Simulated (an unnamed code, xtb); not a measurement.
PBE against PBE0 for C3H9Ga (SMILES CC[CH2][GaH2]), multiplicity 1. Each level is taken at its own relaxed geometries (xtb for GFN2-xTB; the unnamed code for the rest; where no basis is named, def2-TZVP; DFT functionals carry a dispersion term only where D3 is named).

The structure compared is the lowest at PBE0 among those that both levels reach and that pass the checks made (modes over 15 cm⁻¹, clear bonding, no singlet with degenerate open orbitals and, where defined, T1 under 0.022 for singlets or 0.03 for open shells and <S²> within 0.1 of the pure value). Its geometry at PBE:

```xyz
13

C      1.5397     0.0727     0.4729
C      0.6588     0.3016    -0.7555
C     -0.6561    -0.4840    -0.6980
Ga    -1.9223     0.0496     0.7422
H      1.7885    -0.9940     0.5889
H      2.4847     0.6314     0.4085
H      1.0282     0.3969     1.3948
H      1.2266     0.0215    -1.6608
H      0.4472     1.3797    -0.8542
H     -1.2247    -0.3709    -1.6402
H     -0.4633    -1.5668    -0.6076
H     -1.7788     1.4570     1.4605
H     -3.1286    -0.8946     1.1485
```
Charge 0, spin multiplicity 1.

| quantity | GFN2-xTB | PBE | PBE0 |
|---|---|---|---|
| mean C–C bond (Å) | 1.527 | 1.531 | ? |
| mean C–Ga bond (Å) | 2.040 | 1.991 | ? |
| mean C–H bond (Å) | 1.095 | 1.103 | ? |
| mean Ga–H bond (Å) | 1.587 | 1.586 | ? |
| highest mode (cm⁻¹) | 3031 | 3035 | ? |
| harmonic zero-point energy (kcal/mol) | 63.40 | 64.45 | ? |

Estimate the withheld PBE0 values from the levels shown.


- mean C–C bond (Å), PBE0: 1.522
- mean C–Ga bond (Å), PBE0: 1.977
- mean C–H bond (Å), PBE0: 1.096
- mean Ga–H bond (Å), PBE0: 1.576
- highest mode (cm⁻¹), PBE0: 3119
- harmonic zero-point energy (kcal/mol), PBE0: 66.47

PBE − PBE0: mean C–C bond (Å) +0.009; mean C–Ga bond (Å) +0.013; mean C–H bond (Å) +0.007; mean Ga–H bond (Å) +0.009; highest mode (cm⁻¹) -83; harmonic zero-point energy (kcal/mol) -2.02.

The ab initio and DFT runs are restricted. Only some starts were tried; other isomers or loose complexes may lie lower. Modes are matched by rank, not by symmetry. 

PBE0 is itself an approximate functional, so these are differences between two approximations. Differences are taken before rounding.
Bonds are judged by distance (1.2 times the sum of covalent radii, 1.32 for bridging hydrogen, 1.5 where pieces are held stiffly; atoms across a flat four-ring of two O, N, S or halogen bridges, and doubly bridged s-block atoms, are not joined).
